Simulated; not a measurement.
Gas-phase electronic energies from the program, PBE0-D4/def2-TZVP geometries. CCSD(T)/CBS is the MP2 limit (def2-TZVPP, def2-QZVPP) plus CCSD(T) − MP2 in def2-TZVPP, frozen cores. Functionals use def2-TZVPP. Elements past krypton have def2 core potentials. For As, In outer-core shells are correlated without core-valence functions, which leaves a few kJ/mol of doubt a bond. Scalar relativity is left out up to krypton. One conformer a species, not always the lowest. Close contacts that the SMILES don't draw, and that count in the energies: In···N 2.43 Å in `NC[NH][InH2]`.

Consider the ligand exchange at the In–N bond: `NC[NH][InH2]` + arsine → `[AsH2][InH2]` + `NCN`.

```json
{"species": "`NC[NH][InH2]`", "PBE-QIDH energy (Eh)": "-341.59543"}
{"species": "`[AsH3]`", "PBE-QIDH energy (Eh)": "-2237.06301"}
{"species": "`[AsH2][InH2]`", "PBE-QIDH energy (Eh)": "-2427.59513"}
{"species": "`NCN`", "PBE-QIDH energy (Eh)": "-151.07744"}
```

Question: Work out ΔE.

Answer: ΔE = (-2427.59513) + (-151.07744) − (-341.59543) − (-2237.06301) = -0.01413 Eh = -37.1 kJ/mol. CCSD(T)/CBS gives -25.2 kJ/mol.

Largest T1 diagnostic among the species: 0.013.

Leaving LDA and LC-ωPBE aside and taking each functional with its dispersion term where it has one, the values, not all of them listed here, spread over 17.4 kJ/mol, from HSE06-D4 to B97M-V. LDA lies +13.3 kJ/mol from PBE without D4. From PBE to PBE0 (25 % exact exchange), in def2-TZVPP and without D4, ΔE moves by −3.4 kJ/mol.

Wall times of runs on species here (4 to 11 atoms): PBE0-D4/def2-TZVPP single point (4 runs), 0.35 to 3 s each on 2 to 4 threads; B97M-V/def2-TZVPP single point (4 runs), 1 to 8.5 s each on 2 to 4 threads; CCSD(T)/def2-TZVPP single point (4 runs), 0.95 to 46 s each on 2 to 4 threads; CCSD(T)/def2-QZVPP single point, 2.5 min on 2 threads. They ran on Arm Neoverse V1 or Intel Xeon 6975P-C (where recorded). Some hosts were shared, so the times are rough. The program was a development build.
